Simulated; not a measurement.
C₂H₁₀BNSi (`CNB[SiH2]C`), relaxed with RKS PBE-D4/def2-SVP from a rough embedded geometry. The force threshold is 0.03 eV/Å; the program also tests the step.

Charge 0, multiplicity 1.

Start:

```xyz
15

C    -1.718   -1.397   -1.229
N    -0.395   -1.239   -0.726
B    -0.015    0.208   -0.928
Si    0.493    1.389    0.555
C     1.849    0.677    1.550
H    -1.806   -1.277   -2.311
H    -2.016   -2.506   -1.051
H    -2.437   -0.809   -0.679
H    -0.389   -1.443    0.257
H     0.093    0.652   -2.066
H     0.768    2.716    0.045
H    -0.745    1.479    1.410
H     2.698    0.550    0.893
H     2.054    1.321    2.372
H     1.567   -0.320    1.908
```

(1) By how much does the energy fall, and how many steps does the optimiser take? (Best estimate.)

(2) Which bonds change most? (Estimate.)

(3) Give the relaxed structure. (Estimate.)

## Answers

(1) The calculation gave: 1.41 eV, in 24 steps, 1 of them rejected.

(2) Computed: N2–B3 from 1.510 to 1.399 Å; Si4–C5 from 1.826 to 1.908 Å; Si4–H11 from 1.447 to 1.513 Å; B3–Si4 from 1.962 to 2.023 Å.

(3) The calculation gave: 
```xyz
15

C    -1.519   -1.708   -1.360
N    -0.678   -0.799   -0.598
B    -0.559    0.587   -0.743
Si    0.694    1.623    0.460
C     1.607    0.491    1.696
H    -2.079   -1.134   -2.123
H    -0.917   -2.485   -1.880
H    -2.254   -2.232   -0.710
H    -0.123   -1.274    0.121
H    -1.233    1.117   -1.614
H     1.725    2.375   -0.353
H    -0.059    2.678    1.240
H     2.218   -0.267    1.163
H     2.289    1.071    2.350
H     0.888   -0.044    2.351
```
